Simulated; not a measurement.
Reaction (formal exchange of groups at the Se–B bond): `NB(F)[SeH]` + `O[SiH]1CN1` → `O[Si]1([SeH])CN1` + `NBF`

Computed with an electronic-structure code on PBE0-D4/def2-TZVP structures; ΔE is electronic, products minus reactants. CBS: MP2 limit from def2 TZ/QZ plus the TZ coupled-cluster correction, frozen cores. This one scheme is used for every species. DFT in def2-TZVPP. B3LYP here is the variant with VWN-RPA as its local correlation; programs differ in this. For Se outer-core shells are correlated without core-valence functions, which leaves a few kJ/mol of doubt a bond. Scalar relativity is left out up to krypton. Each species was taken in one conformer, which may not be the lowest.

Q: Is it downhill or uphill in electronic energy at CCSD(T)/CBS, and by how much? (An estimate is asked.)

A: Computed: Downhill: ΔE = -3.1 kcal/mol.

Q: What do these levels give: PBE-D4, ωB97M-V, B3LYP, HF/def2-TZVPP, MP2/def2-TZVPP, SCS-MP2/def2-TZVPP, CCSD/def2-TZVPP, CCSD(T)/def2-TZVPP, MP2/def2-QZVPP, SCS-MP2/def2-QZVPP, HF/CBS(def2), MP2/CBS(def2)? (An estimate is asked.)

A: Computed: PBE-D4 -3.3, ωB97M-V -3.1, B3LYP -2.6, HF/def2-TZVPP -2.5, MP2/def2-TZVPP -3.1, SCS-MP2/def2-TZVPP -2.9, CCSD/def2-TZVPP -2.5, CCSD(T)/def2-TZVPP -2.7, MP2/def2-QZVPP -3.4, SCS-MP2/def2-QZVPP -3.2, HF/CBS(def2) -2.6, MP2/CBS(def2) -3.6 kcal/mol.

Largest T1 diagnostic among the species: 0.012.

The D4 term adds −0.9 kcal/mol with B3LYP and −0.6 kcal/mol with PBE0; it sums over pairs of atoms, weighted by their polarisabilities, and B3LYP, whose exchange is more repulsive, gets the larger term.

Wall times of runs on species here (6 to 10 atoms): PBE-D4/def2-TZVPP single point (4 runs), 0.45 to 2.9 s each on 2 to 4 threads; wB97M-V/def2-TZVPP single point (4 runs), 1.6 to 15 s each on 2 to 4 threads; PBE0-D4/def2-TZVP relaxation (4 runs), 3 to 78 s each on 2 to 4 threads; CCSD(T)/def2-QZVPP single point, 2.8 min on 2 threads. They ran on various AMD EPYC and Arm Neoverse processors (where recorded). Some hosts were shared with other jobs. The program was a development build.
